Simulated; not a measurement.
PBE against CCSD(T) for [SiHF]+. Each level is taken at its own relaxed geometries (where no basis is named, def2-TZVP; correlated levels with the program's default frozen cores; DFT functionals carry a dispersion term only where D3 is named; B3LYP without a tag has the VWN-RPA local term).

The structure compared is the lowest at CCSD(T) among those that both levels reach and that pass the checks made (modes over 15 cm⁻¹, clear bonding, no singlet with degenerate open orbitals and, where defined, T1 under 0.022 for singlets or 0.03 for open shells and <S²> within 0.1 of the pure value). Its geometry at PBE:

```xyz
3

Si     0.0022    -0.0018     0.5693
H     -0.7964    -1.0167    -0.2634
F      0.7942     1.0185    -0.3059
```
Charge +1, spin multiplicity 2.

| quantity | B3LYP/6-31G* | PBE | r2SCAN | B3LYP (VWN5) | PBE0 | MP2/6-31G* | CCSD(T) |
|---|---|---|---|---|---|---|---|
| mean F–Si bond of the doublet (Å) | 1.563 | 1.560 | 1.543 | 1.547 | 1.540 | 1.563 | ___ |
| mean Si–H bond of the doublet (Å) | 1.523 | 1.537 | 1.514 | 1.521 | 1.518 | 1.500 | ___ |
| highest mode of the doublet (cm⁻¹) | 1976 | 1862 | 1977 | 1917 | 1965 | 2158 | ___ |
| harmonic zero-point energy of the doublet (kcal/mol) | 5.24 | 4.95 | 5.24 | 5.13 | 5.23 | 5.61 | ___ |

Estimate the withheld CCSD(T) values from the levels shown.


- mean F–Si bond of the doublet (Å), CCSD(T): 1.541
- mean Si–H bond of the doublet (Å), CCSD(T): 1.510
- highest mode of the doublet (cm⁻¹), CCSD(T): 1993
- harmonic zero-point energy of the doublet (kcal/mol), CCSD(T): 5.30

PBE − CCSD(T): mean F–Si bond of the doublet (Å) +0.019; mean Si–H bond of the doublet (Å) +0.026; highest mode of the doublet (cm⁻¹) -131; harmonic zero-point energy of the doublet (kcal/mol) -0.35.

Open shells are unrestricted. CCSD(T) started from a stationary point reached with PBE0/def2-TZVP. Only some starts were tried; other isomers or loose complexes may lie lower. Multiplicity 4 is left out (unconverged or unlike at the two levels, or too high above the lowest end found). Modes are matched by rank, not by symmetry. The multiplicity alone is fixed; the levels may sit in different spatial states. 

CCSD(T) is a level with limits of its own, so these are differences from it and not errors. Differences are taken before rounding.
Like structures have the same bonds, angles within 12° and torsions within 30°; open shells and d-metal species must also agree within 0.045 Å and 12 % in the top mode, and such a diatomic may not be both longer by over 0.015 Å and stiffer by over 3 % at one level, to screen out the grossest mismatches of electronic state.
Bonds are judged by distance (1.2 times the sum of covalent radii, 1.32 for bridging hydrogen, 1.5 where pieces are held stiffly; atoms across a flat four-ring of two O, N, S or halogen bridges, and doubly bridged s-block atoms, are not joined).
